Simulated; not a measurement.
Results of a calculation; reference values are marked as such.
Am, 95 electrons, occupied as [Rn] 5f7 7s2. Level of theory: non-relativistic Kohn-Sham, LDA (Slater exchange, Perdew-Wang correlation), spin-polarised, spherical densities, point nucleus; open shells are filled with parallel spins first (spin-orbit coupling, left out, can overturn this in heavy ions); relativity is left out, which matters for an element this heavy (a radial shooting solver on a logarithmic mesh with Libxc functionals).

Unscreened Slater integrals over Kohn-Sham orbitals (eV). They are taken over the spin-up orbitals.

F0(7s,7s): 5.2694
F0(7s,5f): 6.7960
G3(7s,5f): 0.24443
F0(7s,6p): 6.5898
G1(7s,6p): 0.40682
F0(7s,6s): 6.6594
G0(7s,6s): 0.23093
F0(5f,5f): 20.845
F2(5f,5f): 10.330
F4(5f,5f): 6.7323
F6(5f,5f): 4.9378
F0(5f,6p): 15.466
F2(5f,6p): 6.4321
G2(5f,6p): 3.8272
G4(5f,6p): 2.8744
F0(5f,6s): 16.894
G3(5f,6s): 4.1626
F0(6p,6p): 13.372
F2(6p,6p): 7.2931
F0(6p,6s): 14.147
G1(6p,6s): 9.6830
F0(6s,6s): 15.111

Derived for the open shells (J is the average intra-shell exchange parameter used in DFT+U). 5f: F4/F2 = 0.652, F6/F2 = 0.478, J = (286 F2 + 195 F4 + 250 F6)/6435 = 0.8550 eV.

The calculation behind this needed 0.37 s of wall time on one thread (processor not recorded).
